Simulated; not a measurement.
Results of a calculation; reference values are marked as such.
Ionisation ladder of radium, from Ra to Ra4+. Each ion is in the ground configuration listed by NIST, and IE = E(next ion) - E(this ion). Code: a radial shooting solver on a logarithmic mesh with Libxc functionals. Model: scalar-relativistic Kohn-Sham, PBE, spin-polarised, spherical densities, point nucleus; open shells are filled with parallel spins first (spin-orbit coupling, left out, can overturn this in heavy ions).

| species | configuration | IE, Delta-SCF (eV) | <r> HOMO (bohr) | IE, NIST (eV) | kind | error (eV) |
|---|---|---|---|---|---|---|
| Ra | [Rn] 7s2 | 5.294 | 4.74 | 5.278 | exp. | +0.015 |
| Ra+ | [Rn] 7s1 | 10.299 | 4.28 | 10.147 | exp. | +0.152 |
| Ra2+ | [Rn] | 33.588 | 2.06 | 31 | theory | +2.588 |
| Ra3+ | [Hg] 6p5 | 43.735 | 2.00 | 41 | theory | +2.735 |
| Ra4+ | [Hg] 6p4 | 54.199 | 1.94 | 53 | theory | +1.299 |

Reference values: NIST Atomic Spectra Database (exp. = measured, semi-emp. = semi-empirical, theory = theoretical value adopted there). Errors are taken from the NIST values before rounding. The ionisation energy per charge of the ion left behind rises most, in proportion, at Ra2+ ([Rn]), from 5.149 to 11.196 eV. Open shells are spherical and high-spin; term and fine-structure splittings are not resolved. Spin-orbit splitting is averaged out at the scalar-relativistic level.

Timing: 6 timed runs behind this needed 0.25 to 2.8 s of wall time each (median 0.29 s), on one thread (processor not recorded).
